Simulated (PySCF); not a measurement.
# Two-component Hartree-Fock for Lr²⁺ (lawrencium, charge +2)

Start: [Rn] 5f14 7s1; 7s1/2 filled at m_j = +1/2. Calculated with PySCF 2.14 in dyall-v2z with one added diffuse shell each of s, p, d, f type (27s24p18d13f, 280 functions): generalised Hartree-Fock with the X2C-1e Hamiltonian and a Gaussian nucleus; spin-orbit coupling (SO) screened by Boettger's factors.

```json
{"spinor shell": "1s1/2", "electrons": "2", "ε, screened SO (eV)": "-153908.5", "weight of nominal j (screened SO)": "1.000", "rms radius, screened SO (bohr)": "0.0127"}
{"spinor shell": "2s1/2", "electrons": "2", "ε, screened SO (eV)": "-30297.7", "weight of nominal j (screened SO)": "1.000", "rms radius, screened SO (bohr)": "0.0517"}
{"spinor shell": "2p1/2", "electrons": "2", "ε, screened SO (eV)": "-29319.2", "weight of nominal j (screened SO)": "1.000", "rms radius, screened SO (bohr)": "0.0427"}
{"spinor shell": "2p3/2", "electrons": "4", "ε, screened SO (eV)": "-22501.6", "weight of nominal j (screened SO)": "1.000", "rms radius, screened SO (bohr)": "0.0538"}
{"spinor shell": "3s1/2", "electrons": "2", "ε, screened SO (eV)": "-8023.6", "weight of nominal j (screened SO)": "1.000", "rms radius, screened SO (bohr)": "0.133"}
{"spinor shell": "3p1/2", "electrons": "2", "ε, screened SO (eV)": "-7573.9", "weight of nominal j (screened SO)": "1.000", "rms radius, screened SO (bohr)": "0.125"}
{"spinor shell": "3p3/2", "electrons": "4", "ε, screened SO (eV)": "-5941.9", "weight of nominal j (screened SO)": "1.000", "rms radius, screened SO (bohr)": "0.147"}
{"spinor shell": "3d3/2", "electrons": "4", "ε, screened SO (eV)": "-5258.4", "weight of nominal j (screened SO)": "1.000", "rms radius, screened SO (bohr)": "0.127"}
{"spinor shell": "3d5/2", "electrons": "6", "ε, screened SO (eV)": "-4949.9", "weight of nominal j (screened SO)": "1.000", "rms radius, screened SO (bohr)": "0.132"}
{"spinor shell": "4s1/2", "electrons": "2", "ε, screened SO (eV)": "-2235.8", "weight of nominal j (screened SO)": "1.000", "rms radius, screened SO (bohr)": "0.283"}
{"spinor shell": "4p1/2", "electrons": "2", "ε, screened SO (eV)": "-2024.1", "weight of nominal j (screened SO)": "1.000", "rms radius, screened SO (bohr)": "0.280"}
{"spinor shell": "4p3/2", "electrons": "4", "ε, screened SO (eV)": "-1569.9", "weight of nominal j (screened SO)": "1.000", "rms radius, screened SO (bohr)": "0.321"}
{"spinor shell": "4d3/2", "electrons": "4", "ε, screened SO (eV)": "-1240.8", "weight of nominal j (screened SO)": "1.000", "rms radius, screened SO (bohr)": "0.316"}
{"spinor shell": "4d5/2", "electrons": "6", "ε, screened SO (eV)": "-1159.6", "weight of nominal j (screened SO)": "1.000", "rms radius, screened SO (bohr)": "0.327"}
{"spinor shell": "4f5/2", "electrons": "6", "ε, screened SO (eV)": "-723.83", "weight of nominal j (screened SO)": "1.000", "rms radius, screened SO (bohr)": "0.309"}
{"spinor shell": "4f7/2", "electrons": "8", "ε, screened SO (eV)": "-701.23", "weight of nominal j (screened SO)": "1.000", "rms radius, screened SO (bohr)": "0.314"}
{"spinor shell": "5s1/2", "electrons": "2", "ε, screened SO (eV)": "-554.00", "weight of nominal j (screened SO)": "1.000", "rms radius, screened SO (bohr)": "0.571"}
{"spinor shell": "5p1/2", "electrons": "2", "ε, screened SO (eV)": "-463.13", "weight of nominal j (screened SO)": "1.000", "rms radius, screened SO (bohr)": "0.589"}
{"spinor shell": "5p3/2", "electrons": "4", "ε, screened SO (eV)": "-343.72", "weight of nominal j (screened SO)": "1.000", "rms radius, screened SO (bohr)": "0.673"}
{"spinor shell": "5d3/2", "electrons": "4", "ε, screened SO (eV)": "-209.79", "weight of nominal j (screened SO)": "1.000", "rms radius, screened SO (bohr)": "0.737"}
{"spinor shell": "5d5/2", "electrons": "6", "ε, screened SO (eV)": "-191.29", "weight of nominal j (screened SO)": "1.000", "rms radius, screened SO (bohr)": "0.767"}
{"spinor shell": "6s1/2", "electrons": "2", "ε, screened SO (eV)": "-99.912", "weight of nominal j (screened SO)": "1.000", "rms radius, screened SO (bohr)": "1.26"}
{"spinor shell": "6p1/2", "electrons": "2", "ε, screened SO (eV)": "-69.419", "weight of nominal j (screened SO)": "1.000", "rms radius, screened SO (bohr)": "1.38"}
{"spinor shell": "5f5/2", "electrons": "6", "ε, screened SO (eV)": "-38.940", "weight of nominal j (screened SO)": "1.000", "rms radius, screened SO (bohr)": "1.05"}
{"spinor shell": "5f7/2", "electrons": "8", "ε, screened SO (eV)": "-35.896", "weight of nominal j (screened SO)": "1.000", "rms radius, screened SO (bohr)": "1.09"}
{"spinor shell": "7s1/2", "electrons": "1", "ε, screened SO (eV)": "-20.711", "weight of nominal j (screened SO)": "1.000", "rms radius, screened SO (bohr)": "3.30"}
```

Task: Where does 6p3/2 lie, and what is the 6p spin-orbit splitting (screened SO)?

Result: At -48.716 eV, 20.704 eV above 6p1/2.

```
   quantity   screened SO
E (hartree)  -37679.25062
        M_J           1/2
       ⟨J²⟩         0.751
       ⟨L²⟩         0.751
       ⟨S²⟩         1.506
```

Each row is a mean over spinors that exchange with the open shell spreads, by up to 0.312 eV (6p3/2).

Breit and QED terms are absent; they matter most for the inner s and p1/2 levels.

Densities and radii are taken from the X2C orbitals without a picture-change correction, which distorts them close to the nucleus.

The PySCF run behind this needed 46 s (wall time) on 8 threads of Arm Neoverse V2. The host was shared with other jobs. Work shared with other runs, such as the integrals, isn't counted.
